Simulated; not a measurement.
[Co(mal)2]2- (C₆H₄CoO₈²⁻), 19 atoms. Hardware: 2 threads of AMD EPYC 7R13 on a shared host and a share (18 GiB) of an NVIDIA H100 80GB HBM3.

Correlated methods freeze 19 core orbitals; core or outer-core shells of Co are correlated, in sets that lack core-valence functions. Single mean-field runs in def2-TZVP are fitted with def2-universal-jkfit. A multiply charged anion in the gas phase is held together partly by the finite basis.

Task: How many basis functions does each of these runs have, and roughly what does it cost? ωB97M-V/def2-TZVP, charge -2 quartet, energy, from earlier orbitals; RPA@PBE/def2-TZVP, charge -2 doublet, energy, from earlier orbitals; PBE-D4/def2-TZVP, charge -1 singlet at the geometry of the charge -2 doublet, energy, from earlier orbitals; r2SCAN-D4/def2-TZVP, charge -2 doublet, energy and forces, from earlier orbitals; PBE with 15 % exact exchange/def2-SVP, charge -2 doublet, energy, from earlier orbitals; PBE-D4/def2-TZVP, charge -2 doublet, energy, from earlier orbitals; r2SCAN-D4/def2-TZVP, charge -2 quartet, energy, from earlier orbitals; PBE with 5 % exact exchange/def2-SVP, charge -2 quartet, energy, from earlier orbitals; PBE0-D4/def2-TZVP, charge -2 quartet, energy, from earlier orbitals; BLYP-D4/def2-TZVP, charge -2 quartet, energy, from earlier orbitals; PBE-D4/def2-TZVP, charge -2 quartet, energy, from earlier orbitals; r2SCAN-D4/def2-SVP, charge -2 quartet, relaxation, 7 steps.

Result: Other jobs shared the machine, so times can vary by a factor of up to 3. A dash marks memory too small to be measured apart from the calling script's.

```csv
run,functions,fitting or Cholesky vectors,wall time,peak host memory (GiB)
"PBE-D4/def2-TZVP, charge -2 quartet, energy, from earlier orbitals",503,1402,5 s,1.1
"PBE-D4/def2-TZVP, charge -2 doublet, energy, from earlier orbitals",503,1402,6.5 s,1.1
"PBE-D4/def2-TZVP, charge -1 singlet at the geometry of the charge -2 doublet, energy, from earlier orbitals",503,1402,7.5 s,0.99
"PBE with 5 % exact exchange/def2-SVP, charge -2 quartet, energy, from earlier orbitals",247,2452,12 s,–
"RPA@PBE/def2-TZVP, charge -2 doublet, energy, from earlier orbitals",503,3507,12 s,2.9
"BLYP-D4/def2-TZVP, charge -2 quartet, energy, from earlier orbitals",503,1402,13 s,1.1
"PBE0-D4/def2-TZVP, charge -2 quartet, energy, from earlier orbitals",503,1402,13 s,1.1
"r2SCAN-D4/def2-TZVP, charge -2 quartet, energy, from earlier orbitals",503,1402,17 s,1.3
"PBE with 15 % exact exchange/def2-SVP, charge -2 doublet, energy, from earlier orbitals",247,2450,18 s,–
"ωB97M-V/def2-TZVP, charge -2 quartet, energy, from earlier orbitals",503,1402,23 s,1.5
"r2SCAN-D4/def2-TZVP, charge -2 doublet, energy and forces, from earlier orbitals",503,1402,26 s,1.3
"r2SCAN-D4/def2-SVP, charge -2 quartet, relaxation, 7 steps",247,2710,32 s,0.97
```
